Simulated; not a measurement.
Species: Mt. Configuration: [Rn] 5f14 6d7 7s2 (a chosen configuration; the ground configuration is not known).

All-electron calculation, scalar-relativistic Kohn-Sham, SOGGA, spin-unpolarised, spherical densities, finite nucleus; Fermi nuclear charge, rms radius 6.02 fm (estimated from 0.836 A^(1/3) + 0.57 fm). Program: a radial shooting solver on a logarithmic mesh with Libxc functionals.

Energy parts (hartree):
| part | energy |
|---|---|
| total | -43578.7290 |
| kinetic | 56355.6131 |
| electron-nucleus | -114970.6656 |
| Hartree | 15673.5225 |
| exchange-correlation | -637.1990 |

Orbitals (lengths in bohr, moments of r in powers of bohr; r(90%) holds 90 % of the orbital's charge):
orbital  occ.  eigenvalue (hartree)  r(90%)       <r^4>      <r>
1s          2             -6556.612  0.0196   7.411e-08  0.01033
2s          2             -1316.794  0.0685   9.196e-06  0.04336
2p          6             -1008.798  0.0709  0.00001058  0.04307
3s          2             -350.0028   0.167   0.0003260   0.1129
3p          6             -267.4733   0.182   0.0004642   0.1216
3d         10             -214.3113   0.173   0.0003716   0.1120
4s          2             -98.18472   0.344    0.006126   0.2410
4p          6             -71.44377   0.386    0.009652   0.2684
4d         10             -51.20230   0.408     0.01175   0.2771
4f         14             -31.96957   0.402     0.01092   0.2640
5s          2             -24.57793   0.673     0.09094   0.4785
5p          6             -15.75094   0.780      0.1633   0.5509
5d         10              -8.48929   0.902      0.2886   0.6251
5f         14              -1.83284    1.18      0.8678   0.7755
6s          2              -4.11497    1.41       1.747   0.9990
6p          6              -1.85817    1.80       4.672    1.259
6d          7              -0.21455    3.08       42.22    1.985
7s          2              -0.29533    3.95       106.9    2.685

The highest occupied level is 6d at -5.838 eV. The density falls to 0.001 e/bohr^3 at r = 4.53 bohr. Summed over all electrons, <r^2> = 81.76 bohr^2, which gives a Langevin (diamagnetic) susceptibility term of -64.8 x 10^-6 cm^3/mol. The electron density at the nucleus is 3.07e+07 e/bohr^3 (large components only).

The calculation behind this took 0.19 s on one thread (processor not recorded).
